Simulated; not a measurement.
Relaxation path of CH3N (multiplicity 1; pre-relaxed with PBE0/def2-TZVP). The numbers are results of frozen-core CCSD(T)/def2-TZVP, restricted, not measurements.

SMILES: [N]C
```xyz
5

C     -0.0412     0.0029    -0.0004
N      1.3484    -0.1247     0.0325
H     -0.4919    -0.7377    -0.6805
H     -0.4786    -0.1471     0.9993
H     -0.3367     1.0065    -0.3508
```
Charge 0, spin multiplicity 1.

Energy above the end point at the optimiser's evaluations (trial steps that it rejected included):

(evaluation, kcal/mol): (1, 94.64); (3, 90.99); (4, 89.68); (6, 87.55); (8, 80.18); (9, 69.32); (11, 19.44); (12, 5.23); (14, 0.33); (16, 0.15); (17, 0.00); (19, 0.00)

Distances along the way (Å):

```tsv
evaluation	C1–H5	N2–H5
1	1.10	2.07
4	1.13	1.73
8	1.27	1.18
11	1.77	1.02
15	1.90	1.02
19	1.89	1.02
```

Outcome: it rearranges (lost C1–H5; formed N2–H5), SMILES C=N; minimum (Cs). The log notes that the restricted HF determinant, a minimum among restricted ones, is lowered by spin polarisation, as is common in HF with low-lying triplets, stretched bonds or diradicals. No other multiplicity that converged ends lower.
